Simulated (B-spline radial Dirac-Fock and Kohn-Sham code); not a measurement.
Method: Dirac-Fock ΔSCF + Breit + QED. Computed with an atomic code on a B-spline grid. Electron correlation is not included.

Q: Identify the element and charge state from the binding energies below (tabulated ground configuration; the least bound level is included).

```
level  binding energy (eV)
   L2               9352.9
   L3               8893.4
   M1               3963.0
```

A: Ce⁴⁷⁺: Z = 58 with 11 electrons, [Ne] 3s1.

Q: Identify the element and charge state from the binding energies below (tabulated ground configuration; the least bound level is included).

| level | binding energy (eV) |
| --- | --- |
| K | 156396.4 |
| L1 | 33520.8 |
| L2 | 32534.5 |
| M3 | 9174.0 |
| N1 | 5148.8 |
| N3 | 4399.1 |
| N4,5 | 4036.3 |

A: Lr⁶⁰⁺: Z = 103 with 43 electrons, [Kr] 4d7. The hydrogen-like estimate √(E/Ry) = 107.2 for the K level lies 4.2 above Z (screening lowers it, relativity raises it); the outermost level, at 4036.3 eV, fixes the charge.

Q: Identify the element and charge state from the binding energies below (tabulated ground configuration; the least bound level is included).

```tsv
level	binding energy (eV)
2s	27228.0
3s	7943.6
3p1/2	7531.4
3d3/2	5664.1
4f5/2	1659.7
4f7/2	1642.7
5s	1415.1
```

A: Cf³⁶⁺: Z = 98 with 62 electrons, [Kr] 4d10 4f14 5s2.

Q: An atom or ion in its tabulated ground configuration has these computed binding energies (the last is its least bound level). Which is it?

| level | binding energy (eV) |
| --- | --- |
| K | 112598.4 |
| L3 | 16735.4 |
| N5 | 716.5 |
| N7 | 362.6 |
| O2 | 253.0 |
| P2 | 32.54 |
| P4,5 | 4.49 |

A: Pa: Z = 91 with 91 electrons, [Rn] 5f2 6d1 7s2. The hydrogen-like estimate √(E/Ry) = 91.0 for the K level lies 0.0 below Z (screening lowers it, relativity raises it); the outermost level, at 4.49 eV, fixes the charge.

Q: Identify the element and charge state from the binding energies below (tabulated ground configuration; the least bound level is included).

```
level  binding energy (eV)
   1s             158513.2
   2s              38069.2
2p1/2              37200.8
2p3/2              30642.1
   3s              15260.6
   3p              13776.4
```

A: No⁸⁸⁺: Z = 102 with 14 electrons, [Ne] 3s2 3p2. The hydrogen-like estimate √(E/Ry) = 107.9 for the K level lies 5.9 above Z (screening lowers it, relativity raises it); the outermost level, at 13776.4 eV, fixes the charge.
